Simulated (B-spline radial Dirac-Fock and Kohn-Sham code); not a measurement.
Diagram lines of No³⁵⁺

System: No³⁵⁺ in the configuration [Kr] 4d10 4f14 5s2 5p5.

These are calculated numbers from a B-spline atomic structure program; the model is relaxed Dirac-Fock hole states (ΔSCF) with Breit and QED corrections and a finite nucleus. A line energy is the difference of two single-hole energies; the list is a selection of electric-dipole transitions between resolved j subshells. The model has no electron correlation.

```csv
line,energy (keV),wavelength (Å)
Kβ2'' (K-N2),147.372,0.084130
Kβ1 (K-M3),143.517,0.086390
Kβ3 (K-M2),141.984,0.087322
Kα1 (K-L3),127.354,0.097354
Kα2 (K-L2),120.946,0.10251
Lγ2 (L1-N2),27.400,0.45250
Lγ1 (L2-N4),27.182,0.45613
Lγ5 (L2-N1),26.218,0.47289
Lβ3 (L1-M3),23.544,0.52660
Lβ1 (L2-M4),23.247,0.53333
Lβ4 (L1-M2),22.012,0.56327
Lβ7 (L3-O1),21.522,0.57609
Lβ2 (L3-N5),20.851,0.59462
Lβ15 (L3-N4),20.774,0.59682
Lη (L2-M1),20.595,0.60202
Lβ6 (L3-N1),19.811,0.62585
Lα1 (L3-M5),17.127,0.72393
Lα2 (L3-M4),16.840,0.73626
Lℓ (L3-M1),14.187,0.87393
Mγ (M3-N5),4.6879,2.6448
Mβ (M4-N6),4.4343,2.7960
Mα1 (M5-N7),4.1686,2.9742
Mα2 (M5-N6),4.1473,2.9895
Mζ2 (M4-N2),3.1789,3.9003
```
